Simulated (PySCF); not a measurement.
Compounds:
1. `o1c(C(=C(F)F)F)ncn1`, C4HF3N2O
2. SMILES COc1cccc(F)c1, C7H7FO
3. `InChI=1S/C7H7FO/c8-7-3-1-6(5-9)2-4-7/h1,4-5H,2-3H2`
4. `InChI=1S/C7H4N4/c8-4-6-2-1-3-7-5-9-10-11(6)7/h1-3,5H`
5. SMILES CCC1=CC=CC1, C7H10
6. `F/C=C(/F)[C@H]([SiH3])O[SiH3]`, C3H8F2OSi2

Computed data (PySCF 2.14.0 with density-fitted response routines): geometry from GFN2-xTB, σ from GIAO-PBE0/pcSseg-1. No solvent model, a single conformation, non-relativistic Hamiltonian, fast rotation and ring inversion assumed for equivalent nuclei.

Shifts are taken against calculated references (same method and geometry level): ¹H (σref 31.72) and ¹³C (σref 186.93) vs TMS. Shifts are as computed. Against solution values, carbons near 30 ppm lie about +3 ppm off and those near 130 ppm about +5 ppm. Of 1211 compounds with measured shifts, 218 miss one by over three times the rms of a fit or turn the order of signals round; such compounds aren't used in these exercises.

(1) Which show a ¹H signal above 9 ppm from a carbon-bound hydrogen?

(2) Which show a ¹³C signal above 185 ppm?

(3) Which give exactly 3 ¹³C signals?

Results:

(1) 3 (9.71: hydrogen on an aldehyde carbonyl carbon).

(2) 3 (196.1: aldehyde carbonyl carbon).

(3) 6 (δ 163.6, 150.8, 66.4).

Timing: 6 timed runs behind this (PBE0/pcSseg-1 NMR shielding; inputs of 11 to 17 atoms) needed 19 to 68 s of wall time each (median 29 s), on one thread of various Arm Neoverse and Intel Xeon processors (where recorded). Some hosts were shared with other jobs.
